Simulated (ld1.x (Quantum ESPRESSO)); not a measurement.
## Building the TM potential for Ac (Z = 89) (Wu–Cohen, fully relativistic).

ld1.x (Quantum ESPRESSO) 7.5 input, shortened:

```
&input
   title='Ac', zed=89., rel=2, dft='WC', iswitch=3,
   config='[Rn] 5f0 6d1 7s1.75 7p0.25', rel_dist='average'
 /
 &inputp
   pseudotype=2, tm=.true., lloc=0,
   nlcc=.true., new_core_ps=.true.
 /
4
6P  2  1   6.00   0.00  2.05  2.05  0.0
6D  3  2   1.00   0.00  2.95  2.95  0.0
5F  4  3   0.00   0.00  1.20  1.20  0.0
7S  1  0   1.75   0.00  3.70  3.70  0.0
 &test
   configts(1)='5f0 6p6 6d1 7s1.75 7p0.25'
 /
```

Open shells are filled in proportion to 2j + 1 (rel_dist='average').

Occupied shells without a wave of their own: 7p. They enter only through the test configuration that unscreens the potential, and ld1.x also counts them in the model core charge.

All-electron outer shells of the reference configuration (Wu–Cohen, scalar-relativistic, ld1.x):

| shell | level (eV) | outermost node (bohr) | outermost maximum (bohr) |
| --- | --- | --- | --- |
| 5d | -80.42 | 0.45 | 0.86 |
| 6s | -40.96 | 0.83 | 1.45 |
| 6p | -20.45 | 0.95 | 1.75 |
| 7s | -4.18 | 1.90 | 3.76 |
| 6d | -2.52 | 1.17 | 2.65 |
| 7p | -1.31 | 2.40 | 5.14 |
| 5f | -0.28 | 0.47 | 1.27 |

Results:

- Ghost test: no extra level below or beside the all-electron valence levels (p1/2, p3/2, d3/2, d5/2, f5/2, f7/2, s tested) (spherical-Bessel basis up to 400 Ry, 20 bohr box)
- Largest excitation error: -388 meV (all-electron minus pseudo) for 5f0 6p6 6d1 7s0 7p1, out of 7 test configurations

The potential misses its own reference levels by up to 0.4 eV. ld1.x takes every shell without a wave as core, so the model core holds the 7p electrons as well and exchange and correlation see them twice. This cancels in the reference configuration, but the file is broken for other ones, and its errors say nothing about a proper core correction.

Generation and tests took about 5.5 s on one core of a shared server CPU.
